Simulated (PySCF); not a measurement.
Bonds: C1-O2, O2-Si3, Si3-C4, C4-C5, C4-C6, C4-C7, C7-N8. C1 carries H9, H10, H11; Si3 carries H12, H13; C5 carries H14, H15, H16; C6 carries H17, H18, H19; C7 carries H20; N8 carries H21.

[PySCF 2.14: structure optimised with GFN2-xTB; shielding tensors at PBE0/pcSseg-1 (GIAO); non-relativistic Hamiltonian; single conformer; fast rotation and ring inversion assumed for equivalent nuclei; gas phase]

References, each an isolated molecule treated in the same way: 13C (σref 186.93), 1H (σref 31.72), 29Si (σref 349.16) vs TMS; 17O (σref 336.08) vs H2O; NH3 for 15N (σref 267.73).

```tsv
atoms	nucleus	count	Hirshfeld charge	δ (ppm)
C5/C6	13C	2	-0.12	19.7
H12/H13	1H	2	-0.09	4.55
N8	15N	1	-0.24	348.9
O2	17O	1	-0.22	-2.8
H21	1H	1	0.10	10.71
C1	13C	1	-0.03	54.3
C4	13C	1	-0.07	?
Si3	29Si	1	0.39	?
H14/H15/H16/H17/H18/H19	1H	6	0.04	1.08
H9/H10/H11	1H	3	0.05	?
H20	1H	1	0.04	7.91
C7	13C	1	0.04	?
```

Task: Fill in the missing shifts.

Result: 
- C7: 181.1 ppm, carbon bonded to C, N, H
- C4: 35.0 ppm, carbon bonded to 3 C, Si
- H9/H10/H11: 3.75 ppm, hydrogen on a carbon bonded to O
- Si3: -19.3 ppm, silicon bonded to C, O, 2 H

OH/NH shifts are gas-phase values; hydrogen bonding in solution moves them, usually downfield. Shifts are as computed. Against solution values, carbons near 30 ppm lie about +3 ppm off and those near 130 ppm about +5 ppm. Of 1211 compounds with measured shifts, 218 miss one by over three times the rms of a fit or turn the order of signals round; such compounds aren't used in these exercises. Experimental scales use liquid or dissolved standards, which lie at an offset from isolated NH3 (liquid NH3: subtract about 20 ppm) and H2O (liquid H2O: subtract about 36 ppm). Unscaled 15N shifts of sp2 nitrogen come out 20 to 40 ppm too high even then.

Time and hardware: the PBE0/pcSseg-1 NMR shielding run behind this (21 atoms in its input) needed 58 s (wall time) on one thread of Arm Neoverse V1, with a peak memory of 1 GiB. The host was shared with other jobs.
